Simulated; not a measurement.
`N#C[O][GaH2]` + `NBO` → `OB[NH][GaH2]` + `N#CO`  (ligand exchange at a Ga–O bond)

Isolated molecules relaxed with PBE0-D4/def2-TZVP; ΔE leaves out vibrations. CCSD(T)/CBS adds triple-zeta CCSD(T) − MP2 to the extrapolated MP2 energy (def2 sets, frozen cores). This one scheme is used for every species. DFT in def2-TZVPP. B3LYP here is the variant with VWN-RPA as its local correlation; programs differ in this. HSE06 is defined as in plane-wave codes. For Ga outer-core shells are correlated without core-valence functions, which leaves a few kJ/mol of doubt a bond. Scalar relativity is left out up to krypton. Each species was taken in one conformer, which may not be the lowest. Close contacts that the SMILES don't draw, and that count in the energies: Ga···O 2.21 Å in `OB[NH][GaH2]`.

```
             level  ΔE (kJ/mol)  difference from CCSD(T)/CBS
         revPBE-D4         72.9                         10.3
           BLYP-D4         81.0                         18.4
           PBE0-D4         68.3                          5.7
          HSE06-D4         68.5                          5.9
      CAM-B3LYP-D4         74.3                         11.7
          PBE-QIDH         64.9                          2.3
             B3LYP         82.5                         19.9
             HSE06         70.9                          8.3
         CAM-B3LYP         76.9                         14.3
     CCSD/def2-SVP         60.6                         -2.0
     HF/def2-TZVPP         83.9                         21.3
    MP2/def2-TZVPP         62.8                          0.2
   CCSD/def2-TZVPP         63.7                          1.1
CCSD(T)/def2-TZVPP         61.3                         -1.3
SCS-MP2/def2-QZVPP         67.6                          5.0
     MP2/CBS(def2)         64.2                          1.6
       CCSD(T)/CBS         62.6                            0
```

Largest T1 diagnostic among the species: 0.015.

In def2-TZVPP, CCSD(T) changes the Hartree–Fock value by −22.7 kJ/mol (the triples alone add −2.4 kJ/mol) and MP2 changes it by −21.1 kJ/mol. From PBE to PBE0 (25 % exact exchange), in def2-TZVPP and without D4, ΔE moves by −3.9 kJ/mol. At CCSD(T), def2-SVP lies −4.0 kJ/mol from the extrapolated value and def2-TZVPP −1.4 kJ/mol.

CCSD(T)/CBS has its own doubt, a few kJ/mol and more with outer-core shells, so smaller differences from it don't rank the levels.

Wall-clock times of runs on species here (4 to 9 atoms): BLYP-D4/def2-TZVPP single point (4 runs), 1.1 to 3 s each on 2 threads; PBE-D4/def2-TZVPP single point (4 runs), 1.5 to 3.4 s each on 2 threads; PBE0-D4/def2-TZVPP single point (4 runs), 1.8 to 4 s each on 2 threads; CCSD(T)/def2-QZVPP single point (2 runs), 6.5 to 18 s each on one NVIDIA H100 GPU, with 2 threads; PBE0-D4/def2-TZVP relaxation (4 runs), 15 to 57 s each on 2 threads; PBE0-D4/def2-TZVP vibrational analysis (4 runs), 22 s to 2.4 min each on 2 threads. They ran on AMD EPYC 7R13 or Arm Neoverse V2 (where recorded). Some hosts and some GPUs were shared with other jobs. The program was a development build.
